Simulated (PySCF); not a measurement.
PySCF was given this input:
```python
from pyscf import gto, scf, dft

mol = gto.M(
    atom='''
Si   -1.01085459   -0.35702937    0.01949712
P     1.05085693    0.41750128   -0.03622000
H    -1.73906894    0.06429377    1.23940958
H    -1.74353308    0.05720460   -1.20103089
H     1.52520332   -0.41046035    1.01789098
H     1.45200466   -0.41810622   -1.01951181
''',
    basis='6-31g',
    spin=1,
    verbose=4,
)

mf = dft.UKS(mol)
mf.xc = 'pbe'
mf.kernel()
g = mf.nuc_grad_method()
grad = g.kernel()
```

Task: What does this run give for the HOMO energy, dipole moment?

Result: 
The HOMO energy is -4.66 eV. The dipole moment comes out as 0.97 D.

These values belong to the state on which the SCF converged, which isn't shown to be the lowest.
